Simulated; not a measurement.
Isomers of C$_{3}$HF$_{5}$, relaxed with PBE0-D4/def2-TZVP; electronic energies, one conformer each and not always the lowest. Functionals use def2-TZVPP; CBS adds triple-zeta CCSD(T) − MP2 to the MP2 limit of def2-TZVPP and def2-QZVPP.

Problem. Order them by energy at frozen-core CCSD(T)/CBS, lowest first. (An estimate is asked.)
A. `FC(F)=C(F)C(F)F`
B. `FC1C(F)(F)C1(F)F`
C. `FC(F)=CC(F)(F)F`
D. `F/C=C(\F)C(F)(F)F`

Solution. C (0.0 kJ/mol), D (37.5 kJ/mol), A (86.4 kJ/mol), B (167.6 kJ/mol).

Problem. How do ωB97M-V, B2PLYP, PBE0-D4, B3LYP place them (kJ/mol, against `FC(F)=CC(F)(F)F`)? (An estimate is asked.)

Solution. The calculation gave: 
```csv
isomer,ωB97M-V,B2PLYP,PBE0-D4,B3LYP
`FC(F)=C(F)C(F)F`,89.4,85.8,86.0,80.5
`F/C=C(\F)C(F)(F)F`,42.1,40.6,42.6,39.0
`FC1C(F)(F)C1(F)F`,163.3,172.0,156.2,169.2
```

B3LYP here is the variant with VWN-RPA as its local correlation; programs differ in this.

Wall-clock times of runs on species here (9 atoms): PBE0-D4/def2-TZVPP single point (4 runs), 1.1 to 3.4 s each; CCSD(T)/def2-TZVPP single point (4 runs), 2.2 to 8.6 min each. They ran on 4 to 8 threads of AMD EPYC 9R45 or Arm Neoverse V1. The hosts were shared, and the program was a development build.
